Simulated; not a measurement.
Reactions of `O[SiH](F)[Si](O)(O)O`.

Program: an electronic-structure code. Geometries: PBE0-D4/def2-TZVP. ΔE: electronic, gas phase. CBS: MP2 limit from def2 TZ/QZ plus the TZ coupled-cluster correction, frozen cores. This one scheme is used for every species. def2 core potentials past Kr. For In, Sc, Se outer-core shells are correlated without core-valence functions, which leaves a few kJ/mol of doubt a bond. Scalar relativity is left out up to krypton. Each species was taken in one conformer, which may not be the lowest. Close contacts that the SMILES don't draw, and that count in the energies: O···In 2.38 Å in `[CH3][In]([F])[O][Si](O)(O)O`.

(1) Order these by ΔE at CCSD(T)/CBS, lowest first. (An estimate is asked.)
A. `O[SiH](F)[Si](O)(O)O` + `O[SiH2]N[Si](O)(O)O` → `O[Si](O)(O)N[Si](O)(O)O` + `O[SiH2][SiH](O)F`
B. `O[SiH](F)[Si](O)(O)O` + `C[O][In]([CH3])[F]` → `[CH3][In]([F])[O][Si](O)(O)O` + `C[SiH](O)F`
C. `O[SiH](F)[Si](O)(O)O` + H₂Se → `O[SiH](F)[SeH]` + `O[SiH](O)O`
D. `O[SiH](F)[Si](O)(O)O` + `[F][Sc]([F])[Cl]` → `O[SiH](Cl)[Si](O)(O)O` + `[F][Sc]([F])[F]`
E. `O[SiH](F)[Si](O)(O)O` + `BO` → `BO[SiH](O)F` + `O[SiH](O)O`
F. `O[SiH](F)[Si](O)(O)O` + CH₃SH → `O[Si](O)(O)S` + `C[SiH](O)F`
G. `O[SiH](F)[Si](O)(O)O` + `BO[SiH](O)F` → `O[Si@H](F)[Si@H](O)F` + `BO[Si](O)(O)O`
H. `O[SiH](F)[Si](O)(O)O` + `N[SiH3]` → `O[SiH](F)N[SiH3]` + `O[SiH](O)O`

Largest T1 diagnostic: 0.017, for `[F][Sc]([F])[F]`.

## Answers

(1) B (-306.1 kJ/mol), F (-152.1 kJ/mol), E (-132.1 kJ/mol), H (-108.8 kJ/mol), C (-91.0 kJ/mol), A (-13.0 kJ/mol), G (+12.7 kJ/mol), D (+33.6 kJ/mol).

Wall times of runs on species here (3 to 16 atoms): PBE0-D4/def2-TZVP relaxation (21 runs), 2.7 s to 4.5 min each on 2 to 4 threads, plus one NVIDIA H100 GPU for 5 of the runs; PBE0-D4/def2-TZVP vibrational analysis (17 runs), 4.5 s to 4.1 min each on 2 to 4 threads, plus one NVIDIA H100 GPU for 2 of the runs. They ran on various AMD EPYC, Arm Neoverse and Intel Xeon processors (where recorded). Some hosts and some GPUs were shared, and the program was a development build.
